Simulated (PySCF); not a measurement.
The PySCF input:
```python
from pyscf import gto, scf, dft
from pyscf.prop import polarizability

mol = gto.Mole()
mol.atom = '''
    C    -0.011482    0.021363   -1.191901
    C     0.000930   -0.001730    0.096497
    H     0.002496    0.948264   -1.730061
    H    -0.036141   -0.885664   -1.762560
    O     0.012120   -0.022550    1.258131
'''
mol.basis = '6-31g*'
mol.charge = 0
mol.spin = 0
mol.verbose = 4
mol.build()

mf = dft.RKS(mol)
mf.xc = 'b3lyp'
mf.kernel()
alpha = mf.Polarizability().polarizability()[2, 2]
print('alpha_zz =', alpha)
```

Question: What number of basis functions does B3LYP/6-31G*, polarisability (PySCF) give?

Answer: 46

Question: Give the nuclear repulsion energy at the level B3LYP/6-31G*, polarisability.

Answer: 59.0017 Eh

Question: What is the computed dipole moment (B3LYP/6-31G*, polarisability)?

Answer: 1.52 D

Question: What Mulliken (on the basis functions themselves) charges in atom order does B3LYP/6-31G*, polarisability give?

Answer: C1 -0.52, C2 0.42, H3 0.20, H4 0.20, O5 -0.31

Question: Predict the polarisability along z from B3LYP/6-31G*, polarisability.

Answer: 35.4 bohr³
